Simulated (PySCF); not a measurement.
## Substituent chemical shifts

Parent skeleton `[F:1][CH2:2][CH:3]1[O:4][CH:5]1[F:6]`; one hydrogen on atom 2 is replaced by X. Hydrogens on one atom are averaged.

- shieldings: GIAO PBE0/pcSseg-1
- GFN2-xTB structure
- code: PySCF 2.14
- one conformer, averaged over atoms made equivalent by symmetry, fast rotation or ring inversion, gas phase, relativity neglected

Scale: 19F against CFCl3; 13C and 1H vs TMS; 17O vs H2O (reference shieldings calculated alike).

Parent (X = H): F1 -268.6, C2 80.8, C3 52.1, O4 62.6, C5 88.8, F6 -188.0, H(C2) 4.95, H(C3) 2.83, H(C5) 5.48 ppm. Effects are Δδ = δ(X) − δ(H), positive for deshielding.

Known members:
| X | F1 | C2 | C3 | O4 | C5 | F6 | H(C2) | H(C3) | H(C5) |
| --- | --- | --- | --- | --- | --- | --- | --- | --- | --- |
| CH2SiH3 | +50.9 | +10.3 | +5.2 | +4.9 | +1.5 | -0.1 | -0.40 | -0.36 | +0.04 |
| CHO | +37.6 | +19.1 | +6.2 | +20.1 | -2.7 | +8.0 | -0.43 | +0.44 | +0.43 |

Four more derivatives gave (Δδ, ppm):
```tsv
compound	F1	C2	C3	O4	C5	F6	H(C2)	H(C3)	H(C5)
1	+36.8	+16.7	+5.3	+23.0	-0.5	+1.0	+0.41	-0.22	-0.13
2	+48.3	+11.1	+2.2	+6.6	+0.3	+12.6	-0.06	+0.55	+0.05
3	+48.5	+20.3	+6.8	+21.8	-1.6	+7.6	-0.52	+0.31	+0.40
4	+108.3	+31.8	+4.4	+12.5	-0.9	+8.3	+0.51	+0.36	+0.02
```

Problem. Their substituents are CH2Cl, COCH3, OC2H5, vinyl. Which is which?

Solution. 1: X = vinyl (C=C[C@@H](F)[C@@H]1O[C@@H]1F); 2: X = CH2Cl (F[C@@H](CCl)[C@H]1O[C@@H]1F); 3: X = COCH3 (CC(=O)[C@@H](F)[C@@H]1O[C@H]1F); 4: X = OC2H5 (CCO[C@@H](F)[C@@H]1O[C@H]1F).

Unscaled 19F shifts against computed CFCl3 carry errors that often reach 10 to 50 ppm. Unscaled 17O shifts of doubly bonded oxygen tend to come out too high, by tens of ppm or more. Experimental scales use liquid or dissolved standards, which lie at an offset from isolated H2O (liquid H2O: subtract about 36 ppm).

Timing: 7 timed runs behind this (PBE0/pcSseg-1 NMR shielding; inputs of 10 to 17 atoms) took 20 to 50 s of wall time each (median 35 s), on one thread of Arm Neoverse N1 or Arm Neoverse V2 (where recorded). Some hosts were shared with other jobs, which can slow a run.
